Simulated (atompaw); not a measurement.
lanthanum (La) PAW (atompaw): all-electron and pseudo phase curves

```
Element                 : lanthanum
Generator               : atompaw 4.2.0.5
Type                    : PAW
Functional              : PBE
Relativity              : scalar-relativistic
Frozen core             : [Kr] 4d10
Valence charge          : 11
Reference configuration : 4f0 5s2 5p6 5d1 6s1 6p1
Partial waves           : 5s (bound); 6s (bound); 5p (bound); 6p (bound); 5d (bound); 5d channel at 0.75 Ry; 4f (bound, empty); 4f channel at 0.2 Ry
Local potential         : vpsmatchnc scheme with l = 4 at 0 Ry, radius 2.10 bohr
Core correction         : smooth core density matched at 1.80 bohr
Augmentation charge     : sinc compensation charge, radius 2.50 bohr; PAW radius 3.00 bohr; waves and projectors: bloechl
```

The phase is arctan(r·u′/u) with u = r·R(r), unwrapped; energies in Ry, scanned from -5 to 5 Ry. A pole is an energy at which the radial function vanishes at the test radius. The pseudo phase is shifted by a multiple of π to meet the all-electron one at the reference energy, and phase errors are pseudo minus all-electron; the curves can meet again beyond the range given. Levels narrower than the energy grid can be missing from the lists of poles.

Question: For each channel, where are the poles, and over which energies does the pseudopotential scatter like the atom?

Answer:

```json
{"channel": "s", "radius (bohr)": "3.00", "reference energy (Ry)": "-0.31", "poles, all-electron": "-2.84, 2.86", "poles, pseudo": "-2.88, -2.56, 4.22", "unbroken range about the reference energy with phases within 0.05 rad": "-2.1 to 0.1", "phase error 1 Ry above the reference energy (rad)": "+0.115"}
{"channel": "p", "radius (bohr)": "3.00", "reference energy (Ry)": "-0.14", "poles, all-electron": "-1.48, 4.08", "poles, pseudo": "-1.49, 1.19", "unbroken range about the reference energy with phases within 0.05 rad": "below 0.6", "phase error 1 Ry above the reference energy (rad)": "-0.418"}
{"channel": "d", "radius (bohr)": "3.00", "reference energy (Ry)": "-0.29", "poles, all-electron": "0.56", "poles, pseudo": "0.56, 4.86", "unbroken range about the reference energy with phases within 0.05 rad": "below 2.6", "phase error 1 Ry above the reference energy (rad)": "-0.000"}
{"channel": "f", "radius (bohr)": "3.00", "reference energy (Ry)": "-0.40", "poles, all-electron": "-0.34, 3.17", "poles, pseudo": "-0.34, 3.50", "unbroken range about the reference energy with phases within 0.05 rad": "below 1.3", "phase error 1 Ry above the reference energy (rad)": "+0.001"}
```

Note: ghost state, extra bound levels that the all-electron valence spectrum of the same l lacks: s at -36.5 eV. A true bound ghost makes a file unfit for plane-wave use.

Phases in the d channel:

```json
{"E (Ry)": "-5.00", "all-electron": "1.415", "pseudo": "1.415"}
{"E (Ry)": "-4.76", "all-electron": "1.411", "pseudo": "1.410"}
{"E (Ry)": "-4.52", "all-electron": "1.406", "pseudo": "1.406"}
{"E (Ry)": "-4.28", "all-electron": "1.401", "pseudo": "1.400"}
{"E (Ry)": "-4.04", "all-electron": "1.395", "pseudo": "1.395"}
{"E (Ry)": "-3.80", "all-electron": "1.388", "pseudo": "1.388"}
{"E (Ry)": "-3.56", "all-electron": "1.381", "pseudo": "1.381"}
{"E (Ry)": "-3.32", "all-electron": "1.373", "pseudo": "1.373"}
{"E (Ry)": "-3.08", "all-electron": "1.364", "pseudo": "1.364"}
{"E (Ry)": "-2.84", "all-electron": "1.353", "pseudo": "1.353"}
{"E (Ry)": "-2.60", "all-electron": "1.340", "pseudo": "1.340"}
{"E (Ry)": "-2.36", "all-electron": "1.325", "pseudo": "1.325"}
{"E (Ry)": "-2.12", "all-electron": "1.306", "pseudo": "1.306"}
{"E (Ry)": "-1.88", "all-electron": "1.282", "pseudo": "1.281"}
{"E (Ry)": "-1.64", "all-electron": "1.249", "pseudo": "1.249"}
{"E (Ry)": "-1.40", "all-electron": "1.203", "pseudo": "1.203"}
{"E (Ry)": "-1.16", "all-electron": "1.131", "pseudo": "1.130"}
{"E (Ry)": "-0.92", "all-electron": "1.001", "pseudo": "1.001"}
{"E (Ry)": "-0.68", "all-electron": "0.707", "pseudo": "0.707"}
{"E (Ry)": "-0.44", "all-electron": "-0.092", "pseudo": "-0.092"}
{"E (Ry)": "-0.20", "all-electron": "-0.983", "pseudo": "-0.983"}
{"E (Ry)": "0.04", "all-electron": "-1.326", "pseudo": "-1.326"}
{"E (Ry)": "0.28", "all-electron": "-1.475", "pseudo": "-1.475"}
{"E (Ry)": "0.52", "all-electron": "-1.560", "pseudo": "-1.560"}
{"E (Ry)": "0.76", "all-electron": "-1.620", "pseudo": "-1.620"}
{"E (Ry)": "1.00", "all-electron": "-1.667", "pseudo": "-1.667"}
{"E (Ry)": "1.24", "all-electron": "-1.711", "pseudo": "-1.711"}
{"E (Ry)": "1.48", "all-electron": "-1.756", "pseudo": "-1.756"}
{"E (Ry)": "1.72", "all-electron": "-1.807", "pseudo": "-1.808"}
{"E (Ry)": "1.96", "all-electron": "-1.871", "pseudo": "-1.874"}
{"E (Ry)": "2.20", "all-electron": "-1.960", "pseudo": "-1.969"}
{"E (Ry)": "2.44", "all-electron": "-2.102", "pseudo": "-2.126"}
{"E (Ry)": "2.68", "all-electron": "-2.360", "pseudo": "-2.435"}
{"E (Ry)": "2.92", "all-electron": "-2.870", "pseudo": "-3.080"}
{"E (Ry)": "3.16", "all-electron": "-3.577", "pseudo": "-3.817"}
{"E (Ry)": "3.40", "all-electron": "-4.042", "pseudo": "-4.203"}
{"E (Ry)": "3.64", "all-electron": "-4.274", "pseudo": "-4.390"}
{"E (Ry)": "3.88", "all-electron": "-4.402", "pseudo": "-4.497"}
{"E (Ry)": "4.12", "all-electron": "-4.482", "pseudo": "-4.569"}
{"E (Ry)": "4.36", "all-electron": "-4.536", "pseudo": "-4.622"}
{"E (Ry)": "4.60", "all-electron": "-4.576", "pseudo": "-4.667"}
{"E (Ry)": "4.84", "all-electron": "-4.607", "pseudo": "-4.709"}
```

Run time: the atompaw run behind this needed 21 s of wall time on one thread (processor not recorded).
